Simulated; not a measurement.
Reactions of C$_{6}$H$_{20}$N$_{4}$Si, SMILES `CN(C)[Si](N)(N(C)C)N(C)C`.

Program: an electronic-structure code. Geometries: PBE0-D4/def2-TZVP. ΔE: electronic, gas phase. CBS: MP2 limit from def2 TZ/QZ plus the TZ coupled-cluster correction, frozen cores. This one scheme is used for every species, atoms too. DFT in def2-TZVPP. B3LYP here is the variant with VWN-RPA as its local correlation; programs differ in this. Open shells (•) are unrestricted, without spin–orbit coupling. Spin–orbit coupling would lower the free atoms: a little for C, Si. For Ge outer-core shells are correlated without core-valence functions, so the limit isn't a true one: a few kJ/mol of doubt a bond, and 10 to 20 or more in all where bonds break to atoms. Scalar relativity is left out up to krypton. One conformer a species, not always the lowest.

```json
{"reaction": "`CN(C)[Si](N)(N(C)C)N(C)C` + HCl → `CN(C)[Si](Cl)(N(C)C)N(C)C` + NH₃", "ωB97M-V (eV)": "-0.57", "B3LYP-D4 (eV)": "-0.57", "r2SCAN-D4 (eV)": "-0.59"}
{"reaction": "`CN(C)[Si](N)(N(C)C)N(C)C` → `CN(C)[Si]N(C)C` + `CN(C)N`", "ωB97M-V (eV)": "4.16", "B3LYP-D4 (eV)": "4.07", "r2SCAN-D4 (eV)": "4.21"}
{"reaction": "`CN(C)[Si](N)(N(C)C)N(C)C` + H₂O → `CN(C)[Si](O)(N(C)C)N(C)C` + NH₃", "ωB97M-V (eV)": "-0.57", "B3LYP-D4 (eV)": "-0.60", "r2SCAN-D4 (eV)": "-0.60"}
{"reaction": "`CN(C)[Si](N)(N(C)C)N(C)C` + `[OH][GeH2][F]` → `CN(C)[Si](O)(N(C)C)N(C)C` + `[NH2][GeH2][F]`", "ωB97M-V (eV)": "-0.37", "B3LYP-D4 (eV)": "-0.38", "r2SCAN-D4 (eV)": "-0.37"}
{"reaction": "`CN(C)[Si](N)(N(C)C)N(C)C` → 6 C• + 20 H• + 4 N• + Si•", "ωB97M-V (eV)": "123.54", "B3LYP-D4 (eV)": "123.50", "r2SCAN-D4 (eV)": "122.74"}
```

(1) Give the CCSD(T)/CBS values in the same order. (An estimate is asked.)

Largest T1 diagnostic: 0.013, for `CN(C)[Si]N(C)C`.

## Answers

(1) Computed: -0.58, 4.19, -0.54, -0.37, 122.91 eV.

Wall-clock times of runs on species here (2 to 31 atoms): PBE0-D4/def2-TZVPP single point (10 runs), 0.2 to 15 s each on 2 to 11 threads, plus one NVIDIA H100 GPU for 4 of the runs; PBE0-D4/def2-TZVP relaxation (10 runs), 0.65 to 41 s each on 2 to 11 threads, plus one NVIDIA H100 GPU for 5 of the runs. The processor was AMD EPYC 7R13 (where recorded). Some hosts and some GPUs were shared with other jobs. The program was a development build.
